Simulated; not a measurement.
All-electron atom: Pu V in [Rn] 5f4 (the NIST ground configuration). Calculated with a radial shooting solver on a logarithmic mesh with Libxc functionals: scalar-relativistic Kohn-Sham, r2SCAN, spin-polarised, spherical densities, finite nucleus; open shells are filled with parallel spins first (spin-orbit coupling, left out, can overturn this in heavy ions); meta-GGA in the generalised Kohn-Sham scheme; Fermi nuclear charge, rms radius 5.8948 fm.

Normalised radial functions P(r) = r R(r), r in bohr:

```
   r/bohr * 5f down (the largest magnitude, 0.897, reaches the edge; | marks zero)
 0.001721                             *
 0.002673                             *
 0.004117                             *
 0.006393                             *
 0.009926                             *
  0.01529                             *
  0.02374                             *
  0.03686                             *
  0.05723                             |*
  0.08816                             |   *
   0.1369                             |         *
   0.2125                             |              *
   0.3274                             |        *
   0.5083                   *         |
   0.7893  *                          |
    1.226  *                          |
    1.888              *              |
    2.931                        *    |
    4.551                            *|
```

5f down (empty): eigenvalue -40.724 eV, 1 radial node at r = 0.418 bohr, <r> = 1.23 bohr, 90 % of the charge inside 1.94 bohr.

The calculation behind this needed 0.38 s of wall time on one thread (processor not recorded).
